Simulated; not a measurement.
input.yaml

```yaml
crystal:
  periodic: [false, false, false]
  atoms:
    - { symbol: Al, position_ang: [-0.275371, 0.29448, 0.428653] }
    - { symbol: H, position_ang: [-0.310204, 1.875271, 0.354219] }
    - { symbol: C, position_ang: [1.699571, 0.110716, -0.830389] }
    - { symbol: H, position_ang: [1.518047, -0.964145, -0.961027] }
    - { symbol: H, position_ang: [1.386114, 0.741422, -1.670614] }
    - { symbol: C, position_ang: [2.804159, 0.558924, 0.050555] }
    - { symbol: H, position_ang: [3.774792, 0.406442, -0.463793] }
    - { symbol: H, position_ang: [2.732485, 1.631276, 0.286466] }
    - { symbol: H, position_ang: [2.832424, -0.012987, 0.988989] }
    - { symbol: O, position_ang: [-1.375108, -0.590478, -0.529646] }
    - { symbol: H, position_ang: [-1.612324, -1.509137, -0.395411] }
    - { symbol: F, position_ang: [0.353813, -0.440085, 1.802398] }
magnetization:
  spin_polarized: true
  initial_magnetization: 1
basis:
  gaussian: { orbitals: def2-SVP }
hamiltonian:
  xc: pbe0
  dispersion: d4
neb:
  order_check: false
  images: 9
  f_tol: 0.05
  max_iterations: 60
  initial_path: linear
  final_atoms:
    - { symbol: Al, position_ang: [-0.21853088, 0.3128932, -0.39032442] }
    - { symbol: H, position_ang: [0.17497999, 0.9777323, 2.07151914] }
    - { symbol: C, position_ang: [1.67228303, -0.01256879, -0.87713825] }
    - { symbol: H, position_ang: [1.81042862, -1.10703712, -0.79560842] }
    - { symbol: H, position_ang: [1.77882614, 0.22442568, -1.9511489] }
    - { symbol: C, position_ang: [2.72043297, 0.73362009, -0.05749097] }
    - { symbol: H, position_ang: [3.75112115, 0.49354473, -0.36897779] }
    - { symbol: H, position_ang: [2.60716617, 1.8276502, -0.14561722] }
    - { symbol: H, position_ang: [2.64835527, 0.48608452, 1.01490237] }
    - { symbol: O, position_ang: [-1.30360908, -0.99475147, -0.66238351] }
    - { symbol: H, position_ang: [-2.25625674, -0.92377018, -0.58216301] }
    - { symbol: F, position_ang: [0.14320136, 0.08387584, 1.80483098] }
```

Command:

```bash
$ dft run input.yaml --threads 4 --pin off --max-ram 5120MiB --backend cpu --events-out ev --progress --plain --runs-dir out
```

Hardware: 4 threads of Arm Neoverse V2 (shared host).

Problem. Roughly how long does this run take, and how much memory?

Solution. 6.1 min, with a peak of 0.33 GiB, for 21 band iterations.
